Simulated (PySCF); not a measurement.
## Md(89+) (mendelevium, charge +89) across methods

[Ne] 3s2, closed-shell 1S. Computed with PySCF 2.14 in an even-tempered Gaussian basis (16 s from 36 bohr⁻², ratio 2.5; 13 p from 47 bohr⁻², ratio 2.5; 4 d from 170 bohr⁻², ratio 2.7; 4 f from 250 bohr⁻², ratio 2.7), with scalar relativity by spin-free X2C-1e. The B2PLYP total includes its PT2 part (frozen core); its orbital energies are those of the SCF part.

```json
{"method": "UHF", "E (hartree)": "-23727.88807", "mean ε 2s (eV)": "-37700.0", "mean ε 2p (eV)": "-32247.7", "mean ε 3s (eV)": "-15254.8", "Σ⟨r²⟩ (bohr²)": "0.05412", "⟨S²⟩": "0.000"}
{"method": "B2PLYP", "E (hartree)": "-23731.72", "mean ε 2s (eV)": "-37532.8", "mean ε 2p (eV)": "-32128.9", "mean ε 3s (eV)": "-15222.2", "Σ⟨r²⟩ (bohr²)": "0.05410", "⟨S²⟩": "0.000"}
{"method": "PBE", "E (hartree)": "-23733.88", "mean ε 2s (eV)": "-37341.8", "mean ε 2p (eV)": "-31991.9", "mean ε 3s (eV)": "-15182.7", "Σ⟨r²⟩ (bohr²)": "0.05410", "⟨S²⟩": "0.000"}
{"method": "r2SCAN", "E (hartree)": "-23732.09", "mean ε 2s (eV)": "-37392.5", "mean ε 2p (eV)": "-32023.4", "mean ε 3s (eV)": "-15182.8", "Σ⟨r²⟩ (bohr²)": "0.05412", "⟨S²⟩": "0.000"}
{"method": "revPBE", "E (hartree)": "-23735.30", "mean ε 2s (eV)": "-37343.8", "mean ε 2p (eV)": "-31991.7", "mean ε 3s (eV)": "-15182.2", "Σ⟨r²⟩ (bohr²)": "0.05409", "⟨S²⟩": "0.000"}
{"method": "LDA", "E (hartree)": "-23713.60", "mean ε 2s (eV)": "-37310.6", "mean ε 2p (eV)": "-31982.3", "mean ε 3s (eV)": "-15175.9", "Σ⟨r²⟩ (bohr²)": "0.05413", "⟨S²⟩": "0.000"}
{"method": "PBE0", "E (hartree)": "-23732.50", "mean ε 2s (eV)": "-37431.8", "mean ε 2p (eV)": "-32056.3", "mean ε 3s (eV)": "-15201.0", "Σ⟨r²⟩ (bohr²)": "0.05410", "⟨S²⟩": "0.000"}
```

Spin-orbit coupling, which splits the p, d and f shells strongly at this Z, is absent.
